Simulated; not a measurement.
Values are calculated unless marked as measured or tabulated.
Species: the rutherfordium ion Rf4+. Configuration: [Rn] 5f14 (the NIST ground configuration).

Code: a radial shooting solver on a logarithmic mesh with Libxc functionals. Model: scalar-relativistic Kohn-Sham, RPBE, spin-polarised, spherical densities, finite nucleus; Fermi nuclear charge, rms radius 5.95 fm (estimated from 0.836 A^(1/3) + 0.57 fm).

Energy parts (eV):
part                       energy
total                 -1046526.63
kinetic                1308942.82
electron-nucleus      -2717238.37
Hartree                 377893.56
exchange-correlation    -16124.64

Orbitals (lengths in bohr, moments of r in powers of bohr; <r^-3> diverges for s and p1/2):
[
 {"orbital": "1s", "occ.": "2", "eigenvalue (eV)": "-157688.6", "<r^2>": "0.0001811", "<r^-3>": "-"},
 {"orbital": "2s", "occ.": "2", "eigenvalue (eV)": "-31019.42", "<r^2>": "0.002660", "<r^-3>": "-"},
 {"orbital": "2p", "occ.": "6", "eigenvalue (eV)": "-24450.36", "<r^2>": "0.002577", "<r^-3>": "81660"},
 {"orbital": "3s", "occ.": "2", "eigenvalue (eV)": "-8157.344", "<r^2>": "0.01713", "<r^-3>": "-"},
 {"orbital": "3p", "occ.": "6", "eigenvalue (eV)": "-6382.013", "<r^2>": "0.01949", "<r^-3>": "20810"},
 {"orbital": "3d", "occ.": "10", "eigenvalue (eV)": "-5128.117", "<r^2>": "0.01645", "<r^-3>": "2028"},
 {"orbital": "4s", "occ.": "2", "eigenvalue (eV)": "-2251.171", "<r^2>": "0.07715", "<r^-3>": "-"},
 {"orbital": "4p", "occ.": "6", "eigenvalue (eV)": "-1674.496", "<r^2>": "0.09383", "<r^-3>": "5831"},
 {"orbital": "4d", "occ.": "10", "eigenvalue (eV)": "-1196.477", "<r^2>": "0.1012", "<r^-3>": "529.8"},
 {"orbital": "4f", "occ.": "14", "eigenvalue (eV)": "-725.7733", "<r^2>": "0.09404", "<r^-3>": "123.3"},
 {"orbital": "5s", "occ.": "2", "eigenvalue (eV)": "-562.3631", "<r^2>": "0.3085", "<r^-3>": "-"},
 {"orbital": "5p", "occ.": "6", "eigenvalue (eV)": "-375.2692", "<r^2>": "0.4038", "<r^-3>": "1555"},
 {"orbital": "5d", "occ.": "10", "eigenvalue (eV)": "-208.3383", "<r^2>": "0.5375", "<r^-3>": "120.2"},
 {"orbital": "5f", "occ.": "14", "eigenvalue (eV)": "-56.2247", "<r^2>": "1.032", "<r^-3>": "16.50"},
 {"orbital": "6s", "occ.": "2", "eigenvalue (eV)": "-115.8994", "<r^2>": "1.440", "<r^-3>": "-"},
 {"orbital": "6p", "occ.": "6", "eigenvalue (eV)": "-71.4094", "<r^2>": "2.267", "<r^-3>": "251.8"},
 {"orbital": "6d", "occ.": "0", "eigenvalue (eV)": "-35.9148", "<r^2>": "4.691", "<r^-3>": "10.90"},
 {"orbital": "7s", "occ.": "0", "eigenvalue (eV)": "-36.1040", "<r^2>": "7.438", "<r^-3>": "-"},
 {"orbital": "7p", "occ.": "0", "eigenvalue (eV)": "-26.2387", "<r^2>": "11.36", "<r^-3>": "49.45"}
]

The highest occupied level is 5f at -56.225 eV. For comparison, the ionisation energy in NIST's Atomic Spectra Database is 64 eV (theoretical). In exact Kohn-Sham theory the highest level is minus the ionisation energy, but local and semilocal functionals leave it too shallow, through self-interaction and a potential that decays too fast; potentials with the right tail come closer. The density falls to 0.001 e/bohr^3 at r = 3.05 bohr.

Beside tabulated values, note that scalar-relativistic runs lack spin-orbit coupling.

The run behind this needed 0.48 s on one thread (processor not recorded).
